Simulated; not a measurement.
Born–Oppenheimer molecular dynamics of CH₄NOSb (8 atoms, charge 0, multiplicity 1). It starts at the highest image of a converged band. Of that band: The profile has 2 maxima (images 2, 6) with wells between them (image 3): this band takes more than one step, which may be the mechanism or a detour left from its start path. A vibrational analysis at the climbing image gives one clearly imaginary mode, 1473i cm⁻¹: a first-order saddle point.

Level of theory: RKS B3LYP-D4/def2-SVPD.

```yaml
ensemble: NVE (velocity Verlet)
time_step: 0.5 fs
steps_asked: 200
starting_velocities_drawn_for: 300 K
seed: 4140
```

First frame:

```xyz
8
Properties=species:S:1:pos:R:3
C -0.662 1.173 0.250
N 0.603 0.944 0.166
Sb 1.658 -0.895 0.248
O 0.122 -2.216 0.232
H -1.054 2.163 -0.026
H -1.390 0.419 0.590
H 1.230 0.536 -0.946
H -0.416 -2.181 -0.570
```

Q: How far do the bonds stretch over the last three quarters of this one trajectory? (Pairs bonded in most of those frames.)

A: 
```tsv
bond	mean (Å)	spread (Å)	shortest	longest
C1–N2	1.270	0.033	1.21	1.32
C1–H5	1.117	0.022	1.08	1.16
C1–H6	1.119	0.015	1.09	1.15
N2–Sb3	2.121	0.079	1.99	2.22
Sb3–O4	2.025	0.014	2.00	2.04
Sb3–H7	1.829	0.135	1.62	2.05
O4–H8	0.967	0.005	0.96	0.98
```

Mean temperature of the second half: 1154 K. The conserved energy stayed within 0.17 meV per atom of its start (net change 0.12 meV per atom), so the integration is sound. The kinetic energy rose, since the run started high on the potential surface and went downhill. A run of 0.1 ps of so small a system gives no equilibrium averages. The orbitals stay closed-shell, which can raise the energy where a bond breaks towards radicals; this wasn't checked here.

Run time: 8.1 min on 2 threads of Intel(R) Xeon(R) Gold 6455B (Sapphire Rapids), on a shared host, peak memory 0.37 GiB.
